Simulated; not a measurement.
Values are calculated unless marked as measured or tabulated.
The lawrencium ion Lr+ inside a hard spherical wall (all orbitals vanish at R), configuration held at [Rn] 5f14 7s2 and not refilled when levels cross. Code: a radial shooting solver on a logarithmic mesh with Libxc functionals. Model: scalar-relativistic Kohn-Sham, LDA (Slater exchange, Perdew-Wang correlation), spin-polarised, spherical densities, point nucleus. Eigenvalues in eV for spin up, with the zero of energy where the potential of the charges vanishes at infinity; a dash marks a level that is unbound or too diffuse for the functional's potential to be trusted. A positive occupied level is held by the wall or, in an anion where self-interaction has pushed it up, behind a barrier. The pressure on the wall is -dE/dV.

R (bohr)  E (hartree)  kinetic (hartree)    e(6s)    e(6p)    e(5f)    e(7s)  e(6d, empty)  e(7p, empty)  pressure (GPa)
free      -37531.0048          47008.447  -79.448  -38.057  -19.920  -11.774        -8.338        -6.077               0
20        -37531.0048          47008.447  -79.448  -38.057  -19.920  -11.774        -8.338        -6.077        < 0.0001
10        -37531.0047          47008.448  -79.443  -38.052  -19.915  -11.770        -8.333        -6.032         0.00265
8         -37531.0032          47008.468  -79.372  -37.983  -19.844  -11.704        -8.261        -5.737          0.0883
4         -37530.5473          47011.061  -75.143  -34.024  -15.544   -3.604        -2.701        10.224            98.1
2.5       -37524.8640          47037.207  -56.132  -13.585    5.727   55.858        29.311        95.344            4820
1.5       -37455.8063          47295.728   68.293   149.60   118.05   452.25        247.83        565.05          239000

Time and hardware: 7 timed runs behind this took 0.44 to 0.64 s of wall time each (median 0.51 s), on one thread (processor not recorded).
